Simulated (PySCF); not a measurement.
**Core-level binding energies of Si(SMe)2Cl2**

Si(SMe)2Cl2, C2H6Cl2S2Si.
Bonds: Si1–S2, Si1–S7, Si1–Cl12, Si1–Cl13, S2–C3, S7–C8. Hydrogens: H4, H5, H6 on C3; H9, H10, H11 on C8.

Method used: delta-SCF UKS SCAN, pcX-2 on the ionised atom, pcseg-1 elsewhere, spin-free X2C in PySCF. Vertical ΔSCF values, vacuum level as zero.

Problem. What binding energy does each computed site have?

Solution. 
```json
{"atom(s)": "Si1", "environment": "silicon bonded to 2 Cl and 2 S", "level": "Si 2p3/2", "binding energy (eV)": "108.70", "2p1/2 (eV)": "109.32", "count": "1"}
{"atom(s)": "Cl12/Cl13", "environment": "chlorine bonded to Si", "level": "Cl 2p3/2", "binding energy (eV)": "206.06", "2p1/2 (eV)": "207.71", "count": "2"}
{"atom(s)": "C3/C8", "environment": "carbon bonded to S and 3 H", "level": "C 1s", "binding energy (eV)": "291.73", "2p1/2 (eV)": "–", "count": "2"}
{"atom(s)": "Si1", "environment": "silicon bonded to 2 Cl and 2 S", "level": "Si 1s", "binding energy (eV)": "1848.79", "2p1/2 (eV)": "–", "count": "1"}
{"atom(s)": "S2/S7", "environment": "sulfur bonded to C and Si", "level": "S 1s", "binding energy (eV)": "2477.18", "2p1/2 (eV)": "–", "count": "2"}
{"atom(s)": "Cl12/Cl13", "environment": "chlorine bonded to Si", "level": "Cl 1s", "binding energy (eV)": "2828.63", "2p1/2 (eV)": "–", "count": "2"}
```

Problem. Which photon energy gives electrons from Si 1s of Si1 a kinetic energy of 50 eV, and what is their de Broglie wavelength?

Solution. hν = 1848.79 + 50 = 1898.79 eV, recoil neglected; λ = 12.264 Å/√(E/eV) = 1.73 Å.

Problem. Which photon wavelength matches the Si 1s of Si1 threshold?

Solution. λ = hc/E = 12398.42 eV Å / 1848.79 eV = 6.706 Å.

One atom of each set of topologically equivalent atoms was ionised and stands for the set; in this conformer not all members are related by symmetry, and their own values weren't computed. Not every level is listed. Spin–orbit and ligand-field terms were added within each 2p shell after the spin-free SCF. 2p1/2 minus 2p3/2 (ligand field included): Si 0.62 eV, Cl 1.65 eV. Isolated species at its PBE0-D3(BJ)/def2-SVP geometry (one conformer only).

Hardware: Arm Neoverse V1, one thread, shared host. Cost: 56 s, 0.77 GiB resident at most.
